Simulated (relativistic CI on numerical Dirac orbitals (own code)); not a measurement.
# Level scheme of Cn111+

Computed by Dirac equation for one electron, model QED (radiative potential, 1s self-energy scaled to tabulated hydrogen-like ionisation energies) (own radial code, finite nucleus).

Configuration list: 1s, 2s, 2p, 3s, 3p, 3d, 4s, 4p, 4d, 4f, 5s, 5p, 5d, 5f, 5g, 6s, 6p, 6d. Levels of other configurations are missing.

The lowest level is 1s 2S_1/2, with 100 % of that term; Hund's rules for 1s give 2S with J = 1/2, in agreement.

```tsv
No.	Configuration	Term	J	E (Ry)	%	Landé g	Lifetime (s)
1	1s	2S	1/2	0.0	100	1.448	
2	2p	2P°	1/2	11545.8	100	0.517	9.58e-18
3	2s	2S	1/2	11574.3	100	1.855	
4	2p	2P°	3/2	12475.0	100	1.241	1.25e-17
5	3p	2P°	1/2	13996.6	100	0.604	3.83e-17
6	3s	2S	1/2	14004.9	100	1.940	2.58e-16
7	3d	2D	3/2	14272.9	100	0.758	7.27e-17
8	3p	2P°	3/2	14273.4	100	1.292	3.88e-17
9	3d	2D	5/2	14331.5	100	1.162	9.36e-17
10	4p	2P°	1/2	14809.2	100	0.632	9.63e-17
11	4s	2S	1/2	14812.5	100	1.969	4.44e-16
12	4d	2D	3/2	14923.1	100	0.776	1.62e-16
13	4p	2P°	3/2	14923.3	100	1.311	8.89e-17
14	4f	2F°	5/2	14948.1	100	0.835	4.05e-16
15	4d	2D	5/2	14948.2	100	1.178	2.11e-16
16	4f	2F°	7/2	14959.6	100	1.122	4.41e-16
17	5p	2P°	1/2	15167.6	100	0.645	1.94e-16
18	5s	2S	1/2	15169.2	100	1.982	7.67e-16
19	5d	2D	3/2	15224.6	100	0.785	3.07e-16
20	5p	2P°	3/2	15224.7	100	1.319	1.71e-16
21	5f	2F°	5/2	15237.4	100	0.843	7.63e-16
22	5d	2D	5/2	15237.5	100	1.186	4.01e-16
23	5g	2G	7/2	15243.4	100	0.875	1.39e-15
24	5f	2F°	7/2	15243.4	100	1.129	8.35e-16
25	5g	2G	9/2	15246.8	100	1.098	1.45e-15
26	6p	2P°	1/2	15355.3	100	0.652	3.43e-16
27	6s	2S	1/2	15356.2	100	1.988	1.25e-15
28	6d	2D	3/2	15387.7	100	0.789	5.22e-16
29	6p	2P°	3/2	15387.8	100	1.324	2.93e-16
30	6d	2D	5/2	15395.1	100	1.191	6.81e-16
```

Energies count from the lowest computed level; ° marks odd parity; lifetimes are radiative, by E1, M1, E2, M2 decay to levels of this space only; some are left blank where a channel outside the calculation adds to the decay or the decay crosses a small, uncertain gap.

Cost: a run of the calculation behind this took 0.98 s on one thread (processor not recorded).
